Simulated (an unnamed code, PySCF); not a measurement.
Gas-phase reaction 2 R1 → P1 + P2, each structure at its B3LYP-D3(BJ)/def2-TZVP stationary point, reached from a drawn start (curvature not checked).
P1, Br4Sn (SMILES [Br][Sn]([Br])([Br])[Br]) (charge 0, multiplicity 1):
```xyz
5

Sn     0.000     0.000     0.000
Br     1.433     1.413     1.432
Br     1.419    -1.432    -1.427
Br    -1.414     1.439    -1.425
Br    -1.438    -1.420     1.420
```
R1, Br3Sn (SMILES [Br][Sn]([Br])[Br]) (charge 0, multiplicity 2):
```tsv
atom	x (Å)	y (Å)	z (Å)
Sn	-0.0021	-0.0021	-0.6669
Br	2.3637	-0.0093	0.2147
Br	-1.1722	2.0520	0.2196
Br	-1.1894	-2.0407	0.2325
```
P2: Br2Sn (SMILES [Br][Sn][Br]), charge 0, multiplicity 1.

P less R. No zero-point or thermal terms; singlets are restricted closed shells; open shells are unrestricted; no spin–orbit coupling.

Frozen-core correlation throughout. In cc and def2 sets filled d and f shells under p-block atoms count as core. CBS: X⁻³ extrapolation of the correlation energy, Hartree–Fock from the larger set.

Run with the unnamed code (Gaussian orbitals); PySCF for the D3/D4 terms. No computed number here is a measurement. Elements past Kr take the def2 small-core potentials, without spin–orbit coupling.

Q: Predict the reaction energy from revPBE-D4/def2-TZVPP.

A: -29.1 kcal/mol

Q: Predict the reaction energy from MP2/CBS(def2-TZVPP, def2-QZVPP) + ΔCCSD(T)/def2-TZVPP.

A: -37.8 kcal/mol

Q: What is the computed reaction energy (wB97M-V/def2-TZVPP)?

A: -35.9 kcal/mol

The unnamed code is an electronic-structure program.
